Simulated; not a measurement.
Species: the palladium ion Pd27+. Configuration: [Ar] 3d1.

Calculated with a radial shooting solver on a logarithmic mesh with Libxc functionals: Dirac Kohn-Sham, exchange-only B88, spin-unpolarised, spherical densities, point nucleus; open shells are shared between the two j in proportion to 2j + 1.

Energy parts (Ry):
total: -9122.96822
kinetic: 9575.73229
electron-nucleus: -20273.18991
Hartree: 1779.19222
exchange: -204.70281

Orbitals (lengths in bohr, moments of r in powers of bohr):
| orbital | occ. | eigenvalue (Ry) | <r> | small-component weight |
|---|---|---|---|---|
| 1s1/2 | 2 | -1866.958 | 0.03185 | 2.83e-02 |
| 2s1/2 | 2 | -349.2205 | 0.1369 | 6.00e-03 |
| 2p1/2 | 2 | -331.1195 | 0.1162 | 5.99e-03 |
| 2p3/2 | 4 | -319.2523 | 0.1210 | 5.77e-03 |
| 3s1/2 | 2 | -122.6137 | 0.3463 | 2.05e-03 |
| 3p1/2 | 2 | -115.9432 | 0.3328 | 2.00e-03 |
| 3p3/2 | 4 | -113.3027 | 0.3408 | 1.95e-03 |
| 3d3/2 | 0.4 | -102.8698 | 0.3015 | 1.84e-03 |
| 3d5/2 | 0.6 | -102.2782 | 0.3040 | 1.82e-03 |
| 4s1/2 | 0 | -60.95452 | 0.6756 | 9.46e-04 |
| 4p1/2 | 0 | -58.21289 | 0.6725 | 9.21e-04 |
| 4p3/2 | 0 | -57.29498 | 0.6837 | 9.04e-04 |

The highest occupied level is 3d5/2 at -1391.6 eV. For comparison, the ionisation energy in NIST's Atomic Spectra Database is 1438 eV (theoretical). In exact Kohn-Sham theory the highest level is minus the ionisation energy, but local and semilocal functionals leave it too shallow, through self-interaction and a potential that decays too fast; potentials with the right tail come closer. The density falls to 0.001 e/bohr^3 at r = 0.99 bohr. Summed over all electrons, <r^2> = 1.323 bohr^2, which gives a Langevin (diamagnetic) susceptibility term of -1.05 x 10^-6 cm^3/mol.

Beside tabulated values, note that spin-unpolarised runs miss the spin-polarisation part of the exchange energy of open shells.

Run time: the run behind this needed 0.07 s of wall time on one thread (processor not recorded).
